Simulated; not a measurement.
Reaction (formal exchange of groups at a C–B bond): `C=C(F)BO` + `O[SiH2]F` → `C=C(F)[SiH](O)F` + `BO`

Computed with an electronic-structure code on PBE0-D4/def2-TZVP structures; ΔE is electronic, products minus reactants. CBS: MP2 limit from def2 TZ/QZ plus the TZ coupled-cluster correction, frozen cores. This one scheme is used for every species. DFT in def2-TZVPP. B3LYP here is the variant with VWN-RPA as its local correlation; programs differ in this. HSE06 is defined as in plane-wave codes. One conformer a species, not always the lowest.

| level | ΔE (kJ/mol) |
| --- | --- |
| CAM-B3LYP-D4 | 33.4 |
| B2PLYP | 34.8 |
| B3LYP | 36.6 |
| r2SCANh | 35.2 |
| HSE06 | 36.0 |
| BHLYP | 36.4 |
| MP2/def2-QZVPP | 32.7 |
| SCS-MP2/def2-QZVPP | 32.6 |

Q: What does CCSD(T)/CBS give? (Estimate.)

A: the program gave: +32.8 kJ/mol. The listed levels differ from it by 0.6, 2.0, 3.8, 2.4, 3.2, 3.6, -0.1, -0.2 kJ/mol.

Largest T1 diagnostic among the species: 0.014.

The D4 term adds −4.4 kJ/mol with B3LYP and −2.5 kJ/mol with PBE0; it sums over pairs of atoms, weighted by their polarisabilities, and B3LYP, whose exchange is more repulsive, gets the larger term. At CCSD(T), def2-SVP lies +4.9 kJ/mol from the extrapolated value and def2-TZVPP −0.2 kJ/mol.

CCSD(T)/CBS has its own doubt, a few kJ/mol and more with outer-core shells, so smaller differences from it don't rank the levels.

Wall times of runs on species here (5 to 10 atoms): PBE0-D4/def2-TZVPP single point (4 runs), 0.65 to 3.3 s each; PBE0-D4/def2-TZVP vibrational analysis (4 runs), 13 s to 2.7 min each. They ran on 2 to 4 threads of Arm Neoverse V1 or Arm Neoverse V2 (where recorded). Some hosts were shared, so the times are rough. The program was a development build.
